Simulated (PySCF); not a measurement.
# MP2, SCS-MP2 and SOS-MP2 from spin components

System: C3HCl2F (SMILES FC(Cl)=C=CCl), singlet, geometry from GFN2-xTB. Level: MP2/cc-pVDZ (PySCF). Sums are taken with unrounded values, so a last digit can differ.

PySCF was given this input:
```python
from pyscf import gto, scf, mp

mol = gto.M(
    atom='''
F    -1.82372083   -1.32490623   -0.10147089
C    -0.91125105   -0.42089370   -0.47511230
Cl   -1.54786662    0.73951826   -1.58212514
C     0.32924237   -0.46065811   -0.09233386
C     1.55626299   -0.41077582    0.32623654
Cl    2.02994582    0.47238314    1.73037117
H     2.37261520   -0.92420187   -0.15968663
''',
    basis='cc-pvdz',
    verbose=4,
    max_memory=1800,
)

mf = scf.RHF(mol)
mf.kernel()

pt = mp.MP2(mf, frozen=14)
pt.kernel()
print('E(MP2) = %.10f' % pt.e_tot)
```

It gave an SCF energy of -1132.546952 Eh, a same-spin correlation energy of -0.227330 Eh and an opposite-spin one of -0.609293 Eh.

Task: Work out the MP2, SCS-MP2 (6/5 and 1/3) and SOS-MP2 (1.3 and 0) correlation and total energies.

Result: MP2: -0.609293 + (-0.227330) = -0.836624 Eh, total -1133.383576 Eh, as the program printed. SCS-MP2: 1.2 × (-0.609293) + (-0.227330)/3 = -0.806929 Eh, total -1133.353881 Eh. SOS-MP2: 1.3 × (-0.609293) = -0.792081 Eh, total -1133.339033 Eh. Opposite spins carry 73 % of the MP2 correlation; same-spin pairs are already kept apart by exchange.
